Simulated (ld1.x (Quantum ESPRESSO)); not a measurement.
curium, TM: configuration errors across variants

- Element: curium (Cm)
- Generator: ld1.x (Quantum ESPRESSO) 7.5
- Type: norm-conserving Troullier–Martins (Kleinman–Bylander form)
- Functional: PBE
- Relativity: scalar-relativistic
- Frozen core: [Rn]
- Valence charge: 10
- Reference configuration: 5f7 6d1 7s2 7p0
- Partial waves: 7s (bound): rc 3.15 bohr; 7p (bound, empty): rc 2.00 bohr; 6d (bound): rc 4.00 bohr; 5f (bound): rc 1.25 bohr
- Local potential: all-electron potential smoothed inside 2.45 bohr (lloc = -1)
- Core correction: Bessel-smoothed model core, default radius (core density twice the valence density)

All-electron excitation energies from the reference (eV): (1) 5f7 6d1 7s1 7p0 7.141; (2) 5f7 6d1 7s0 7p0 19.973; (3) 5f7 6d0 7s0 7p0 38.710; (4) 5f8 6d0 7s1 7p0 3.012; (5) 5f7 6d2 7s0 7p0 9.296.

For the base: The 7p radius (2.00 bohr) lies inside the outermost node of the all-electron wave (2.06 bohr), which a nodeless pseudo-wave cannot match soundly.

Tests that are not counted but printed errors over 1 eV. “base”: 5f6 6d1 7s2 7p0 (solver errors, printed error -575 eV); 5f7 6d1 7s0 7p2 (solver errors, printed error -647 eV). “wave 6d (bound): rc 4.00 bohr becomes 6d (bound): rc 2.74 bohr”: 5f6 6d1 7s2 7p0 (solver errors, printed error -10.9 eV); 5f7 6d1 7s0 7p2 (solver errors, printed error -648 eV). “wave 6d (bound): rc 4.00 bohr becomes 6d (bound): rc 4.18 bohr”: 5f6 6d1 7s2 7p0 (solver errors, printed error -571 eV); 5f7 6d1 7s0 7p2 (solver errors, printed error -647 eV). “wave 6d (bound): rc 4.00 bohr becomes 6d (bound): rc 4.78 bohr”: 5f6 6d1 7s2 7p0 (solver errors, printed error -551 eV); 5f7 6d1 7s0 7p2 (solver errors, printed error -647 eV). “wave 6d (bound): rc 4.00 bohr becomes 6d (bound): rc 5.14 bohr”: 5f6 6d1 7s2 7p0 (solver errors, printed error -568 eV); 5f7 6d1 7s0 7p2 (solver errors, printed error -645 eV).

A true bound ghost makes a file unfit for plane-wave use even where its test errors are small: the radial tests pick states by their node count and pass the ghost by. Where a test does run into it, the solver fails or the error is huge.

Errors AE − PS in meV (a dash: test not solved or not reliable):

```csv
change,(1),(2),(3),(4),(5),bound ghosts
base,-12,-70,-246,-517,-34,"s, p"
wave 6d (bound): rc 4.00 bohr becomes 6d (bound): rc 2.74 bohr,-11,-65,-271,-488,-43,"s, p"
wave 6d (bound): rc 4.00 bohr becomes 6d (bound): rc 4.18 bohr,–,-73,-228,-532,-30,"s, p"
wave 6d (bound): rc 4.00 bohr becomes 6d (bound): rc 4.78 bohr,-15,-92,-142,-583,-24,"s, p"
wave 6d (bound): rc 4.00 bohr becomes 6d (bound): rc 5.14 bohr,-19,-111,-55,-619,-26,"s, p"
wave 6d (bound): rc 4.00 bohr becomes 6d (bound): rc 5.78 bohr,-29,-158,+159,-681,-52,"d, s, p"
```

Give the same row for: wave 6d (bound): rc 4.00 bohr becomes 6d (bound): rc 3.40 bohr.

-11, -65, -269, -490, -42; bound ghosts: s, p. Not counted: 5f6 6d1 7s2 7p0 (solver errors, printed error -554 eV); 5f7 6d1 7s0 7p2 (solver errors, printed error -648 eV).

Cost: 7 timed runs behind this needed 2.2 to 3.7 s of wall time each (median 2.2 s), on one thread (processor not recorded).
